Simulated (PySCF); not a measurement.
**Indirect couplings**

Geometry:
```json
{"atom": "Cu1", "x (Å)": "0.017", "y (Å)": "-0.024", "z (Å)": "-2.807"}
{"atom": "N2", "x (Å)": "0.007", "y (Å)": "-0.013", "z (Å)": "-0.923"}
{"atom": "C3", "x (Å)": "0.790", "y (Å)": "-0.853", "z (Å)": "-0.226"}
{"atom": "C4", "x (Å)": "0.812", "y (Å)": "-0.874", "z (Å)": "1.162"}
{"atom": "C5", "x (Å)": "-0.005", "y (Å)": "0.010", "z (Å)": "1.862"}
{"atom": "C6", "x (Å)": "-0.817", "y (Å)": "0.881", "z (Å)": "1.141"}
{"atom": "C7", "x (Å)": "-0.782", "y (Å)": "0.839", "z (Å)": "-0.247"}
{"atom": "H8", "x (Å)": "1.415", "y (Å)": "-1.530", "z (Å)": "-0.812"}
{"atom": "H9", "x (Å)": "1.467", "y (Å)": "-1.578", "z (Å)": "1.680"}
{"atom": "H10", "x (Å)": "-0.009", "y (Å)": "0.019", "z (Å)": "2.954"}
{"atom": "H11", "x (Å)": "-1.475", "y (Å)": "1.592", "z (Å)": "1.642"}
{"atom": "H12", "x (Å)": "-1.403", "y (Å)": "1.506", "z (Å)": "-0.849"}
{"atom": "F13", "x (Å)": "0.015", "y (Å)": "-0.027", "z (Å)": "-4.555"}
```

Method: PBE/pcJ-1 (pcSseg-1 on Cu) (spin–dipole term only in couplings to heteroatoms)//PBE0-D3(BJ)/def2-SVP, PySCF 2.14.0 with density-fitted response routines; isolated molecule, single conformer, non-relativistic. Couplings are averaged over pairs made equivalent by symmetry, fast rotation or ring inversion, so a value needn't be that of the named pair in this geometry, while other rotamers aren't included; one pair stands for each set, and the list holds those of at least 1.5 Hz over up to four bonds.

Isotopes: 13C, 1H, 15N, 19F.

```
   pair  bonds  J (Hz)
 N2, C3      1    -3.7
 C3, C4      1    54.4
 C3, H8      1       ?
 C4, C5      1    52.4
 C4, H9      1   161.0
C5, H10      1       ?
 N2, C4      2     1.9
 N2, H8      2    -7.7
N2, F13      2       ?
 C3, C7      2    -3.0
 C3, H9      2       ?
 C4, H8      2     7.1
C4, H10      2     1.7
 N2, C5      3       ?
 N2, H9      3    -2.6
 C3, C6      3    10.6
C3, H10      3       ?
C3, H12      3     9.9
C3, F13      3     3.7
C4, H11      3     7.0
 C5, H8      3       ?
 H8, H9      3       ?
H9, H10      3     8.0
H8, H10      4     1.7
```

Estimate the withheld couplings, with signs.

Answers


- 1J(C3,H8) = 178.6 Hz (bond length 1.092 Å)
- 1J(C5,H10) = 158.8 Hz (bond length 1.092 Å)
- 2J(N2,F13) = -5.3 Hz (angle at Cu1 180°)
- 2J(C3,H9) = 4.9 Hz (angle at C4 120°)
- 3J(N2,C5) = -4.5 Hz
- 3J(C3,H10) = 6.7 Hz (dihedral angle 180°)
- 3J(C5,H8) = 6.6 Hz (dihedral angle 180°)
- 3J(H8,H9) = 5.9 Hz (dihedral angle 0°)

Cost: the PBE/pcJ-1 Cu:pcSseg-1 indirect spin-spin coupling run behind this (13 atoms in its input) needed 1.9 min (wall time) on one thread of Intel Xeon at 2.7 GHz, with a peak memory of 1.3 GiB. The host was shared with other jobs, which can slow a run.
